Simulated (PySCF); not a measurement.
## Electron correlation in Ra (radium, neutral)

[Rn] 6d1 7s1, high-spin 3D determinant (an excited configuration). Calculation: PySCF 2.14, in aug-cc-pwCVTZ-X2C (12s11p9d5f, 125 functions); the spin-free X2C one-electron Hamiltonian (Gaussian nucleus). Frozen: [Xe] 4f14 5d10; 10 electrons correlated.

| level | correlation energy (mhartree) |
| --- | --- |
| CCSD | -181.01 |
| (T) | -5.84 |
| CCSD(T) | -186.85 |

Diagnostics: T1 = 0.017, D1 = 0.0587, largest double amplitude 0.022.

Problem. Is a single reference adequate?

Solution. Yes, within this model without spin-orbit coupling: T1 lies below 0.03 and no double amplitude reaches 0.07.
